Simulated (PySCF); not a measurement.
Br₂Mg. Atoms are numbered in the order given.

```xyz
3

Mg     0.0000     0.0000     0.0000
Br     0.0000     0.0000    -2.3269
Br     0.0000     0.0000     2.3269
```
Charge 0, spin multiplicity 1.

Geometry optimised at B3LYP-D3(BJ)/def2-TZVP.

The numbers are results of CAM-B3LYP/def2-TZVPD (PySCF), not measurements.

Mulliken values depend strongly on the basis, most of all with diffuse functions as here. ESP charges are fitted to the potential on shells at 1.4 to 2.0 van der Waals radii. Atomic charges (e):

```tsv
atom	ESP fit	Mulliken	IAO	meta-Löwdin
Mg1	0.74	0.61	1.54	1.46
Br2	-0.37	-0.31	-0.77	-0.73
Br3	-0.37	-0.31	-0.77	-0.73
```
